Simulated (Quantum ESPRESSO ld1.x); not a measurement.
Q: Es III, configuration [Rn] 5f11. All-electron calculation, scalar-relativistic Kohn-Sham, LDA (Slater exchange, VWN5 correlation), spin-polarised, spherical densities, point nucleus; open shells are filled with parallel spins first. Program: ld1.x of Quantum ESPRESSO 7.5. Some entries of the table are withheld. Estimate them.

| orbital | occ. | eigenvalue (eV) | <1/r> (bohr^-1) |
|---|---|---|---|
| 1s down | 1 | -139289 | 141.8 |
| 1s up | 1 | -139289 | 141.8 |
| 2s up | 1 | -26815.5 | 33.42 |
| 2s down | 1 | -26815.5 | 33.42 |
| 2p up | 3 | -21610.9 | 26.55 |
| 2p down | 3 | -21610.9 | 26.55 |
| 3s up | 1 | -6935.05 | 12.20 |
| 3s down | 1 | -6934.66 | 12.21 |
| 3p up | 3 | -5516.64 | 10.31 |
| 3p down | 3 | -5516.23 | 10.31 |
| 3d up | 5 | -4432.93 | 9.472 |
| 3d down | 5 | -4432.59 | 9.473 |
| 4s up | 1 | -1849.31 | 5.346 |
| 4s down | 1 | -1849.02 | 5.346 |
| 4p up | 3 | -1388.03 | 4.590 |
| 4p down | 3 | -1387.76 | 4.590 |
| 4d up | 5 | -975.651 | 4.142 |
| 4d down | 5 | -975.354 | 4.142 |
| 4f up | 7 | -555.630 | 3.805 |
| 4f down | 7 | -555.218 | 3.805 |
| 5s up | 1 | -434.955 | 2.471 |
| 5s down | 1 | -433.739 | 2.474 |
| 5p up | 3 | -287.293 | 2.097 |
| 5p down | 3 | -285.795 | 2.100 |
| 5d up | 5 | -146.822 | 1.758 |
| 5d down | 5 | -145.125 | 1.760 |
| 6s up | 1 | -73.8370 | 1.044 |
| 6s down | 1 | -72.3672 | 1.039 |
| 6p up | 3 | -39.8582 | 0.8000 |
| 6p down | 3 | -38.8162 | 0.7924 |
| 5f up | 7 | -20.0106 | 1.182 |
| 5f down | 4 | -18.4251 | 1.171 |
| 7s up | 0 | -15.7972 | 0.3928 |
| 7s down | 0 | -15.5679 | 0.3891 |
| 6d up | 0 | (1) | (2) |
| 6d down | 0 | (3) | (4) |

A: 
(1) 6d up eigenvalue (eV): -13.4910
(2) 6d up <1/r> (bohr^-1): 0.4832
(3) 6d down eigenvalue (eV): -13.0884
(4) 6d down <1/r> (bohr^-1): 0.4730

The calculation behind this took 1.1 s (wall time) on one thread (processor not recorded).
